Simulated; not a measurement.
The first iterations of a band of C₂H₅BOSi (10 atoms, charge 0, multiplicity 1).

Theory: RKS B3LYP-D4/def2-SVP.

* movable images: 7
* climbing image: yes
* spring: 5.0 eV/Å²
* optimiser: quadratic models (default)
* start path: through a guess of the saddle point
* force threshold: 0.05 eV/Å
* iteration limit: 60
* end points: relaxed

Initial state:

```xyz
10
Properties=species:S:1:pos:R:3
B -1.069 -0.363 -1.669
C -0.217 -0.036 -0.418
C -0.147 -0.682 0.786
Si 1.095 0.628 1.239
O 0.662 1.063 -0.377
H -1.007 0.315 -2.661
H -1.798 -1.321 -1.618
H -0.694 -1.570 1.094
H 2.527 0.254 1.384
H 0.730 1.660 2.244
```

Final state:

```xyz
10
Properties=species:S:1:pos:R:3
B -0.750 -0.368 -1.554
C -0.126 -0.094 -0.202
C -0.293 -0.596 1.052
Si 1.240 0.176 1.867
O 0.927 0.905 -0.043
H -0.323 0.165 -2.551
H -1.667 -1.145 -1.621
H -1.059 -1.337 1.286
H 1.586 0.874 -0.755
H 0.550 1.368 2.522
```

| iteration | highest image above the first end (eV) | largest band force component (eV/Å) |
| --- | --- | --- |
| 1 | 4.497 | 9.712 |
| 2 | 3.048 | 4.310 |
| 3 | 2.596 | 1.943 |
| 4 | 2.663 | 1.134 |
| 5 | 2.880 | 1.482 |

Problem. Does the band converge within its limit, and where does its top end?

Solution. It converged. It ended after 15 iterations with the highest image 2.523 eV above the first end. A vibrational analysis at the climbing image gives one clearly imaginary mode, 1468i cm⁻¹: a first-order saddle point. The orbitals stay closed-shell, which can raise the energy where a bond breaks towards radicals; this wasn't checked here.

The run took 4 min on 2 threads of Arm Neoverse V2, on a shared host, peak memory 0.22 GiB.
